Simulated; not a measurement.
The numbers below are computed, except where a source is named.
Q: The mean radii <r> (bohr) of the occupied orbitals of an atom or ion are listed with their occupations. Level of theory: scalar-relativistic Kohn-Sham, exchange-only B88, spin-polarised, spherical densities, point nucleus (a radial shooting solver on a logarithmic mesh with Libxc functionals).

| orbital | occ. | <r> |
|---|---|---|
| 1s down | 1 | 0.01341 |
| 1s up | 1 | 0.01341 |
| 2s up | 1 | 0.05633 |
| 2s down | 1 | 0.05633 |
| 2p up | 3 | 0.05269 |
| 2p down | 3 | 0.05269 |
| 3s up | 1 | 0.1454 |
| 3s down | 1 | 0.1454 |
| 3p up | 3 | 0.1500 |
| 3p down | 3 | 0.1500 |
| 3d up | 5 | 0.1365 |
| 3d down | 5 | 0.1365 |
| 4s up | 1 | 0.3145 |
| 4s down | 1 | 0.3145 |
| 4p up | 3 | 0.3394 |
| 4p down | 3 | 0.3394 |
| 4d up | 5 | 0.3520 |
| 4d down | 5 | 0.3520 |
| 4f up | 7 | 0.3474 |
| 4f down | 7 | 0.3473 |
| 5s up | 1 | 0.6530 |
| 5s down | 1 | 0.6517 |
| 5p up | 3 | 0.7364 |
| 5p down | 3 | 0.7345 |
| 5d up | 5 | 0.8632 |
| 5d down | 5 | 0.8605 |
| 6s up | 1 | 1.428 |
| 6s down | 1 | 1.437 |
| 6p up | 3 | 1.743 |
| 6p down | 3 | 1.766 |
| 5f up | 4 | 1.345 |

Name the element and its charge. Open shells, if any, are filled with parallel spins first.

A: Z = 93, neptunium, charge +3: Np3+ in [Rn] 5f4. The 1s radius gives Z: for a bare nucleus <r> = (2 gamma + 1)/(2Z) with gamma = sqrt(1 - (Z/c)^2), 0.01327 bohr for Z = 93, and screening makes it slightly larger (0.01341 here). The occupations add up to 90, and the charge is Z minus that.

Cost: the calculation behind this took 0.41 s of wall time on one thread (processor not recorded).
